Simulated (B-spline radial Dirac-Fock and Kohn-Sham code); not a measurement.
# X-ray scattering factor of Fr²⁹⁺

System: francium as Fr²⁹⁺ in the configuration [Kr] 4d10 4f12.

Method: Dirac-Fock orbitals of the configuration average with a finite nucleus. Computed with a radial finite-basis atomic code. f₀ is the Fourier transform of the spherical electron density, S the Waller-Hartree incoherent function, and s = sin θ/λ.

```tsv
s (Å⁻¹)	f₀	S
0	58.000	0.000
0.06	57.862	0.099
0.07	57.812	0.135
0.09	57.690	0.222
0.1	57.617	0.274
0.12	57.450	0.393
0.15	57.144	0.611
0.17	56.904	0.781
0.21	56.340	1.179
0.25	55.669	1.649
0.3	54.688	2.330
0.35	53.562	3.102
0.42	51.772	4.311
0.5	49.474	5.830
0.6	46.330	7.858
0.72	42.344	10.361
0.86	37.682	13.234
1.02	32.684	16.333
1.22	27.323	19.860
1.46	22.430	23.633
1.74	18.618	27.547
2.07	15.880	31.606
2.47	13.738	35.732
```

f₀ starts at the number of electrons, 58, and has fallen to half at s ≈ 1.16 Å⁻¹. The sum of ⟨r²⟩ over the electrons is 5.219 bohr².
